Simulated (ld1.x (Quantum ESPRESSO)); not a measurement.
## LDA (PZ) PAW dataset for zinc, scalar-relativistic all-electron reference.

* Element: zinc (Zn)
* Generator: ld1.x (Quantum ESPRESSO) 7.5
* Type: PAW
* Functional: LDA (PZ)
* Relativity: scalar-relativistic
* Frozen core: [Ne] 3s2
* Valence charge: 18
* Reference configuration: 3p6 3d10 4s2 4p0
* Partial waves: 4s (bound): rcut 2.00, rcutus 2.15 bohr; 4s channel at 0.3 Ry: rcut 2.00, rcutus 2.15 bohr; 3p (bound): rcut 1.25, rcutus 1.45 bohr; 4p (bound, empty): rcut 1.25, rcutus 1.45 bohr; 3d (bound): rcut 1.05, rcutus 1.20 bohr; 3d channel at 1.2 Ry: rcut 1.05, rcutus 1.20 bohr
* Local potential: all-electron potential smoothed inside 0.90 bohr (lloc = -1)
* Core correction: a·sin(br)/r model core inside 1.10 bohr
* Augmentation charge: BESSEL, radius 1.10 bohr

All-electron outer shells of the reference configuration (LDA (PZ), scalar-relativistic, ld1.x):

```
shell  level (eV)  outermost node (bohr)  outermost maximum (bohr)
   2p    -1003.46                      –                      0.15
   3s     -128.62                   0.28                      0.59
   3p      -83.26                   0.25                      0.59
   3d      -10.42                      –                      0.56
   4s       -6.23                   0.85                      2.09
   4p       -1.23                   0.92                      3.04
```

Problem. Does the generator finish with these settings?

Solution. Yes, a potential is produced and its reference levels are reproduced.

Problem. Does the potential have ghost states?

Solution. Ghost state, extra bound levels that the all-electron valence spectrum of the same l lacks: s at -1502.5 eV (p not tested). A true bound ghost makes a file unfit for plane-wave use.

Problem. Is the overlap operator S = 1 + Σ q|β⟩⟨β| positive definite (Bessel basis up to 400 Ry)?

Solution. No: its lowest eigenvalue is -3.856, in the p channel, so the generalised eigenproblem breaks down once the basis is large enough.

Problem. Tests: 3p6 3d10 4s1 4p0; 3p6 3d10 4s0 4p0; 3p6 3d9 4s0 4p0; 3p6 3d10 4s1.5 4p0; 3p6 3d8 4s0 4p0; 3p6 3d9 4s2 4p0; 3p6 3d9 4s2 4p1. Which has the largest error in its energy relative to the reference configuration, and how large is it?

Solution. 3p6 3d8 4s0 4p0, with -1150 meV (all-electron minus pseudo) on +132.00 eV.

Its overlap operator is not positive definite in a basis up to 400 Ry (lowest eigenvalue p -3.86), so the file is unfit for use: the generalised eigenproblem breaks down once the basis is large enough, and its test numbers describe a broken file.

The run behind this took 4.2 s (wall time) on one thread (processor not recorded).
